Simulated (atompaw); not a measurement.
# Scattering properties, PAW (atompaw) potential for Am

```
Element                 : Am (Z = 95)
Generator               : atompaw 4.2.0.5
Type                    : PAW
Functional              : PBE
Relativity              : scalar-relativistic
Frozen core             : [Xe] 4f14
Valence charge          : 27
Reference configuration : 5d10 5f7 6s2 6p6 6d0 7s2 7p0
Partial waves           : 6s (bound): rc 1.80 bohr; 7s (bound): rc 2.75 bohr; 6p (bound): rc 2.75 bohr; 7p (bound, empty): rc 2.75 bohr; 5d (bound): rc 0.95 bohr; 6d (bound, empty): rc 2.75 bohr; 5f (bound): rc 1.80 bohr; 5f channel at 0.35 Ry: rc 2.75 bohr
Local potential         : bessel scheme, radius 2.30 bohr
Core correction         : smooth core density matched at 2.60 bohr
Augmentation charge     : sinc compensation charge, radius 2.30 bohr; PAW radius 2.75 bohr; waves and projectors: custom rrkj vanderbiltortho
```

The phase is arctan(r·u′/u) with u = r·R(r), unwrapped; energies in Ry, scanned from -10 to 5 Ry. A pole is an energy at which the radial function vanishes at the test radius. The pseudo phase is shifted by a multiple of π to meet the all-electron one at the reference energy, and phase errors are pseudo minus all-electron; the curves can meet again beyond the range given. Levels narrower than the energy grid can be missing from the lists of poles.

**Question.** For each channel, where are the poles, and over which energies does the pseudopotential scatter like the atom?

**Answer.**

| channel | radius (bohr) | reference energy (Ry) | poles, all-electron | poles, pseudo | unbroken range about the reference energy with phases within 0.05 rad | phase error 1 Ry above the reference energy (rad) |
| --- | --- | --- | --- | --- | --- | --- |
| s | 2.77 | -0.28 | -3.65, 3.35 | -3.65, 3.51 | the whole range | +0.006 |
| p | 2.77 | -0.07 | -1.32 | -1.33, 3.61 | below 1.2 | -0.013 |
| d | 2.77 | -0.09 | -8.18, 1.35 | -8.18, 1.38 | below 3.4 | +0.004 |
| f | 2.77 | -0.19 | -0.05, 4.81 | -0.05, 1.28 | below 0.8 | -0.030 |

Phases in the d channel:

```
E (Ry)  all-electron  pseudo
-10.00         1.455   1.455
 -9.52         1.452   1.452
 -9.04         1.448   1.448
 -8.56         1.445   1.445
 -8.08        -1.699  -1.698
 -7.60        -1.704  -1.704
 -7.12        -1.709  -1.709
 -6.64        -1.714  -1.714
 -6.16        -1.720  -1.720
 -5.68        -1.727  -1.727
 -5.20        -1.735  -1.734
 -4.72        -1.744  -1.743
 -4.24        -1.754  -1.754
 -3.76        -1.767  -1.766
 -3.28        -1.783  -1.782
 -2.80        -1.804  -1.803
 -2.32        -1.832  -1.831
 -1.84        -1.874  -1.873
 -1.36        -1.944  -1.942
 -0.88        -2.086  -2.085
 -0.40        -2.524  -2.523
  0.08        -3.872  -3.871
  0.56        -4.469  -4.466
  1.04        -4.649  -4.645
  1.52        -4.741  -4.735
  2.00        -4.807  -4.798
  2.48        -4.870  -4.856
  2.96        -4.946  -4.922
  3.44        -5.062  -5.014
  3.92        -5.306  -5.181
  4.40        -6.020  -5.593
  4.88        -7.073  -6.611
```

The atompaw run behind this took 15 s of wall time on one thread (processor not recorded).
